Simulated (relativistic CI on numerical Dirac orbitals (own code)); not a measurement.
# At49+: sensitivity of the levels to the model

Base calculation: Dirac-Coulomb-Breit CI, KLI orbitals optimised for each configuration, model QED, unscaled Slater integrals.

Configurations in the expansion (outside the closed core [Ar] 3d10): 4s2 4p6, 4s2 4p5 4d, 4s2 4p5 4f, 4s 4p6 4d, 4s 4p6 4f, 4p6 4d 4f, 4s2 4p5 5s, 4p6 4d2, 4p5 4d3, 4p5 4d2 4f, 4p5 4d2 5s, 4p6 4f2, 4p5 4d 4f2, 4p5 4f3, 4p5 4f2 5s. Double excitations out of closed p, d and f shells are left out; levels of such configurations are missing from the list, as are those of other unlisted configurations, and high levels can miss mixing partners.

The lowest level and the first level of each name with at least 55 % of one term (blank where a level has no safe partner in the second run):

```
           Level  Base (eV)  Shift (eV)
    4s2 4p6 1S_0      0.000       0.000
4s2 4p5 4d 3P°_0    187.847     -10.319
4s2 4p5 4d 3P°_1    194.404     -16.877
4s2 4p5 4d 3F°_3    197.216     -15.158
4s2 4p5 4d 3F°_4    233.290     -51.232
4s2 4p5 4d 3D°_3    243.155     -51.337
4s2 4p5 4d 3F°_2    389.874            
 4s2 4p5 4f 3D_1    463.786     -45.978
 4s2 4p5 4f 3D_2    471.125     -53.317
 4s2 4p5 4f 3G_4    474.156     -55.681
 4s2 4p5 4f 3F_3    477.965            
 4s2 4p5 4f 3G_5    482.681     -64.206
 4s2 4p5 4f 3F_4    491.149            
 4s2 4p5 4f 1D_2    492.873
```

At this charge energies of transitions that change n are usually good to better than 1 %, and those within a shell (Δn = 0) to a few per cent.

Question: One thing was changed in a second run, which moved the levels as shown. Which?
A. configuration mixing switched off
B. non-relativistic limit
C. one mean potential for all configurations
D. Breit term removed
E. QED terms removed

Answer: B. Non-relativistic limit. Without relativity the fine structure collapses and s electrons lose their extra binding.

LS names give the leading component of a level, which can be under half, so a name can repeat, a term be missing and a line seem to break the LS rules.

Of two timed runs behind this, the shorter needed 1.1 s of wall time and the longer 2 s, on one thread of Arm Neoverse N1. The hosts were shared with other jobs.
